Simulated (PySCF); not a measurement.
## NMR data sheet: C₄H₅F₃O₂Si

| Property | Result |
| --- | --- |
| Formula | C4H5F3O2Si |
| SMILES | O=C[SiH2]CC(=O)C(F)(F)F |
| InChI | InChI=1S/C4H5F3O2Si/c5-4(6,7)3(9)1-10-2-8/h2H,1,10H2 |
| Point group of the computed structure | C1 |
| Degrees of unsaturation | 2 |
| Carbon signals | 4 |
| Proton signals | 3 |

Molfile (atoms numbered from 1):
```
C4H5F3O2Si
     RDKit          3D

 15 14  0  0  0  0  0  0  0  0999 V2000
    3.6216    0.5955    0.3029 O   0  0  0  0  0  0  0  0  0  0  0  0
    2.4394    0.4348    0.4578 C   0  0  0  0  0  0  0  0  0  0  0  0
    1.2676   -0.1135   -0.9723 Si  0  0  0  0  0  4  0  0  0  0  0  0
   -0.2186   -1.0479   -0.1370 C   0  0  0  0  0  0  0  0  0  0  0  0
   -0.8794   -0.1428    0.8062 C   0  0  0  0  0  0  0  0  0  0  0  0
   -0.5271    0.1273    1.9233 O   0  0  0  0  0  0  0  0  0  0  0  0
   -2.1341    0.5552    0.2021 C   0  0  0  0  0  0  0  0  0  0  0  0
   -1.8162    1.2107   -0.9322 F   0  0  0  0  0  0  0  0  0  0  0  0
   -3.0757   -0.3427   -0.1308 F   0  0  0  0  0  0  0  0  0  0  0  0
   -2.6894    1.4360    1.0265 F   0  0  0  0  0  0  0  0  0  0  0  0
    1.9883    0.6201    1.4551 H   0  0  0  0  0  0  0  0  0  0  0  0
    1.9265   -1.0964   -1.8284 H   0  0  0  0  0  0  0  0  0  0  0  0
    0.7932    1.0651   -1.6916 H   0  0  0  0  0  0  0  0  0  0  0  0
   -0.9000   -1.3975   -0.9070 H   0  0  0  0  0  0  0  0  0  0  0  0
    0.1995   -1.8957    0.4034 H   0  0  0  0  0  0  0  0  0  0  0  0
  1  2  2  0
  2  3  1  0
  3  4  1  0
  4  5  1  0
  5  6  2  0
  5  7  1  0
  7  8  1  0
  7  9  1  0
  7 10  1  0
  2 11  1  0
  3 12  1  0
  3 13  1  0
  4 14  1  0
  4 15  1  0
M  END
```

- coordinates at the GFN2-xTB level
- GIAO PBE0/pcSseg-1 shieldings
- run in PySCF 2.14
- non-relativistic Hamiltonian, no solvent model, equivalent nuclei averaged, one conformer

Referencing at the same level of theory: ¹H (σref 31.72) and ¹³C (σref 186.93) and ²⁹Si (σref 349.16) against TMS; CFCl3 for ¹⁹F (σref 170.95); H2O for ¹⁷O (σref 336.08).

| carbon | δC, type | δH (multiplicity) | HMBC from (2–3 bonds) | span of the C tensor (ppm) |
| --- | --- | --- | --- | --- |
| C2 | 242.9, CH | 12.21 (t) | H12/H13, H14/H15 | 261 |
| C4 | 27.9, CH2 | 2.96 (t) | H11, H12/H13 | 63 |
| C5 | 198.3, C | – | H12/H13, H14/H15 | 204 |
| C7 | 126.2, C | – | H14/H15 | 35 |

Other nuclei:
```
    atoms  nucleus                          environment  δ (ppm)  σ (ppm)
  H12/H13       ¹H  hydrogen on a silicon bonded to 2 C     4.22    27.49
F8/F9/F10      ¹⁹F              fluorine of a CF3 group    -91.8    262.7
      Si3     ²⁹Si           silicon bonded to 2 C, 2 H    -75.0    424.2
       O1      ¹⁷O                      carbonyl oxygen    979.4   -643.3
       O6      ¹⁷O                        ketone oxygen    646.4   -310.3
```

Carbon types of the structure: 2 × C, 1 × CH, 1 × CH2, leaving 2 H on heteroatoms. δC 242.9: carbonyl carbon. δC 198.3: ketone carbonyl carbon; low-lying n→π* states of the double bond to the heteroatom give a large paramagnetic term (-263 ppm). δC 126.2: CF3 carbon; 3 electronegative neighbours deshield it. δH 12.21: hydrogen on a carbonyl carbon. δH 2.96: hydrogen on an sp3 CH2 bonded to Si, α to a carbonyl; α to C=O.

Splittings by ¹⁹F in the carbon and heteronuclear signals aren't shown, as no couplings were computed. Shifts are as computed. Against solution values, carbons near 30 ppm lie about +3 ppm off and those near 130 ppm about +5 ppm. Of 1309 compounds with measured shifts, 239 miss one by over three times the rms of a fit or turn the order of signals round; such compounds aren't used in these exercises. Unscaled 19F shifts against computed CFCl3 carry errors that often reach 10 to 50 ppm. Unscaled 17O shifts of doubly bonded oxygen tend to come out too high, by tens of ppm or more. Experimental scales use liquid or dissolved standards, which lie at an offset from isolated H2O (liquid H2O: subtract about 36 ppm). No couplings were computed; multiplicities are counted from neighbouring protons, with m where these are inequivalent, close in shift, in a saturated or five-membered ring or joined by F or P, and br s for small geminal =CH2 splittings.

Time and hardware: the PBE0/pcSseg-1 NMR shielding run behind this (15 atoms in its input) took 66 s of wall time on one thread of Arm Neoverse N1, with a peak memory of 0.89 GiB. The host was shared with other jobs.
